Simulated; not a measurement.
Results of a calculation; reference values are marked as such.
Fr III, configuration [Hg] 6p5 (the NIST ground configuration).

Code: a radial shooting solver on a logarithmic mesh with Libxc functionals. Model: scalar-relativistic Kohn-Sham, PBEsol, spin-polarised, spherical densities, finite nucleus; open shells are filled with parallel spins first (spin-orbit coupling, left out, can overturn this in heavy ions); Fermi nuclear charge, rms radius 5.6951 fm.

Energy parts (eV):
part                       energy
total                  -659638.90
kinetic                 758693.80
electron-nucleus      -1655126.45
Hartree                 248253.37
exchange-correlation    -11459.62

Orbitals (lengths in bohr, moments of r in powers of bohr; r(90%) holds 90 % of the orbital's charge):
1s up: occ. 1; eigenvalue (eV) -101291.7; <r^4> 2.627e-07; r(90%) 0.0273
1s down: occ. 1; eigenvalue (eV) -101291.6; <r^4> 2.627e-07; r(90%) 0.0273
2s up: occ. 1; eigenvalue (eV) -18546.07; <r^4> 0.00003694; r(90%) 0.0970
2s down: occ. 1; eigenvalue (eV) -18546.06; <r^4> 0.00003694; r(90%) 0.0970
2p up: occ. 3; eigenvalue (eV) -15689.92; <r^4> 0.00003195; r(90%) 0.0935
2p down: occ. 3; eigenvalue (eV) -15689.90; <r^4> 0.00003195; r(90%) 0.0935
3s up: occ. 1; eigenvalue (eV) -4587.111; <r^4> 0.001312; r(90%) 0.236
3s down: occ. 1; eigenvalue (eV) -4587.093; <r^4> 0.001312; r(90%) 0.236
3p up: occ. 3; eigenvalue (eV) -3781.724; <r^4> 0.001507; r(90%) 0.245
3p down: occ. 3; eigenvalue (eV) -3781.705; <r^4> 0.001507; r(90%) 0.245
3d up: occ. 5; eigenvalue (eV) -3020.027; <r^4> 0.001158; r(90%) 0.230
3d down: occ. 5; eigenvalue (eV) -3020.008; <r^4> 0.001158; r(90%) 0.230
4s up: occ. 1; eigenvalue (eV) -1121.670; <r^4> 0.02750; r(90%) 0.501
4s down: occ. 1; eigenvalue (eV) -1121.642; <r^4> 0.02750; r(90%) 0.501
4p up: occ. 3; eigenvalue (eV) -857.9030; <r^4> 0.03742; r(90%) 0.542
4p down: occ. 3; eigenvalue (eV) -857.8726; <r^4> 0.03742; r(90%) 0.542
4d up: occ. 5; eigenvalue (eV) -571.5028; <r^4> 0.04841; r(90%) 0.581
4d down: occ. 5; eigenvalue (eV) -571.4691; <r^4> 0.04840; r(90%) 0.581
4f up: occ. 7; eigenvalue (eV) -260.5323; <r^4> 0.06422; r(90%) 0.622
4f down: occ. 7; eigenvalue (eV) -260.4958; <r^4> 0.06420; r(90%) 0.622
5s up: occ. 1; eigenvalue (eV) -237.7595; <r^4> 0.5591; r(90%) 1.06
5s down: occ. 1; eigenvalue (eV) -237.6828; <r^4> 0.5589; r(90%) 1.06
5p up: occ. 3; eigenvalue (eV) -159.7190; <r^4> 0.9426; r(90%) 1.21
5p down: occ. 3; eigenvalue (eV) -159.6420; <r^4> 0.9407; r(90%) 1.21
5d up: occ. 5; eigenvalue (eV) -73.7798; <r^4> 2.324; r(90%) 1.52
5d down: occ. 5; eigenvalue (eV) -73.6363; <r^4> 2.300; r(90%) 1.52
6s up: occ. 1; eigenvalue (eV) -44.2031; <r^4> 16.38; r(90%) 2.48
6s down: occ. 1; eigenvalue (eV) -43.5797; <r^4> 16.29; r(90%) 2.47
6p up: occ. 3; eigenvalue (eV) -27.1971; <r^4> 39.29; r(90%) 3.09
6p down: occ. 2; eigenvalue (eV) -26.4916; <r^4> 39.98; r(90%) 3.10

The highest occupied level is 6p down at -26.492 eV. Spin moment in Bohr magnetons: 1. The spin density at the nucleus is -7.545 e/bohr^3 (1s -0.732, 2s 0.220, 3s 0.217, 4s 0.081, 5s 0.453, 6s -7.783). The density falls to 0.001 e/bohr^3 at r = 3.96 bohr. Summed over all electrons, <r^2> = 56.93 bohr^2, which gives a Langevin (diamagnetic) susceptibility term of -45.1 x 10^-6 cm^3/mol. For comparison, the ionisation energy in NIST's Atomic Spectra Database is 34 eV (semi-empirical). In exact Kohn-Sham theory the highest level is minus the ionisation energy, but local and semilocal functionals leave it too shallow, through self-interaction and a potential that decays too fast; potentials with the right tail come closer. The electron density at the nucleus is 4.453e+06 e/bohr^3 (large components only).

The run behind this took 0.31 s on one thread (processor not recorded).
